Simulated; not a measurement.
```xyz
13

C     1.7715   -1.8346   -1.4761
Zn    0.6026   -0.6228   -0.5038
O    -0.1109   -0.6126    1.3336
C    -0.8726    0.2798    1.7941
C    -1.3541    1.4048    1.1297
C    -1.0463    1.7126   -0.1928
O    -0.3131    1.0558   -0.9801
H     2.5327   -2.2534   -0.8151
H     2.2707   -1.3195   -2.2988
H     1.1966   -2.6638   -1.8948
H    -1.1860    0.1454    2.8387
H    -2.0040    2.0782    1.6722
H    -1.4871    2.6301   -0.6068
```

Charge 0, multiplicity 1.

Problem. List the PBE0/def2-TZVPP orbital energies in eV. (An estimate is asked.)

Solution. The program gave: Occupied: -9458.31, -1151.76, -1014.16, -1014.07, -1014.02, -523.12, -523.12, -280.74, -280.74, -278.16, -277.24, -132.64, -88.55, -88.40, -88.32, -29.68, -29.27, -21.95, -18.54, -18.54, -16.24, -14.84, -14.82, -13.91, -13.85, -13.74, -13.50, -12.90, -12.65, -12.07, -11.92, -11.06, -10.45, -10.43, -9.45, -7.75, -7.64, -7.26. Lowest empty: -1.75, 0.32, 0.38, 1.49, 1.73, 2.02, 2.16, 2.53.
